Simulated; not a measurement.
Saddle point of CH$_{7}$AlN$_{2}$, singlet (CH₇AlN₂ ([CH3][NH][AlH][NH2]) → AlNH₂ ([NH][AlH]) + CH₅N ([CH3][NH2]) (still joined by a long Al–N bond); bonds formed: N2–H5; bonds broken: N4–H5; bonds weakened to dative contacts: Al1–N2), PBE0-D4/def2-TZVP structure:

Al1  (-0.695, -0.496, 1.318)
N2  (0.426, -0.414, -0.265)
C3  (-0.029, 0.126, -1.542)
N4  (0.299, 0.776, 1.863)
H5  (0.794, 0.410, 0.547)
H6  (-1.895, -1.509, 1.470)
H7  (1.117, -1.141, -0.405)
H8  (-0.630, -0.594, -2.104)
H9  (0.810, 0.438, -2.169)
H10  (-0.645, 1.008, -1.353)
H11  (0.450, 1.397, 2.640)
(Å)

Energies are electronic, without zero-point energy. Barriers and step energies count from the start structure reached by relaxing down the imaginary mode; all methods use the PBE0-D4 structures, on which another method's saddle can fall below an end. Basis: def2-TZVPP, with def2-QZVPP for the basis limit; cores frozen in the correlated methods. B3LYP uses VWN-RPA correlation. Extrapolation: Hartree–Fock as exp(−7.88 √X), correlation as X^−2.97.

| method | barrier (eV) | step energy (eV) |
| --- | --- | --- |
| SPW92 | ? | 1.967 |
| PBE-D4 | 2.130 | 1.989 |
| BLYP-D4 | 2.248 | 2.019 |
| r2SCAN-D4 | 2.320 | 2.141 |
| B97M-V | 2.498 | 2.198 |
| PBE0-D4 | 2.356 | 2.182 |
| B3LYP-D4 | 2.425 | 2.181 |
| r2SCAN0-D4 | 2.470 | 2.270 |
| BHLYP-D4 | 2.682 | 2.383 |
| CAM-B3LYP-D4 | 2.509 | 2.283 |
| wB97X-V | ? | 2.291 |
| wB97M-V | 2.475 | 2.225 |
| B2PLYP | ? | 2.159 |
| PBE-QIDH | 2.458 | 2.241 |
| RPA on PBE | 2.401 | 2.086 |
| HF | 3.111 | 2.625 |
| MP2 | 2.380 | 2.141 |
| CCSD | 2.583 | 2.266 |
| CCSD(T) | 2.449 | 2.157 |

(1) Fill in the withheld barriers. (Judge from chemistry; the value comes from the calculation.)

No T1 diagnostic of these runs exceeds 0.020.

Results:

(1) By the calculation: B2PLYP 2.428; SPW92 1.951; wB97X-V 2.526 eV. Each is the energy of the saddle less that of the start structure, by the same method.

For comparison, the barrier by CCSD(T) at an estimated basis limit (MP2 extrapolated from triple and quadruple zeta, plus CCSD(T) − MP2 in triple zeta) is 2.444 eV.

Labels in which every atom is bracketed show which atoms are joined, not bond orders.

For scale, one of the runs: CCSD(T)/def2-TZVPP, 233 basis functions, launched by `dft run in.yaml --threads 4 --pin off --events-out ev --progress --plain --max-ram 9574MiB`. The run took 89 s on 4 CPU threads of an Intel Xeon (shared host), with 4.2 GiB of host memory at its peak.
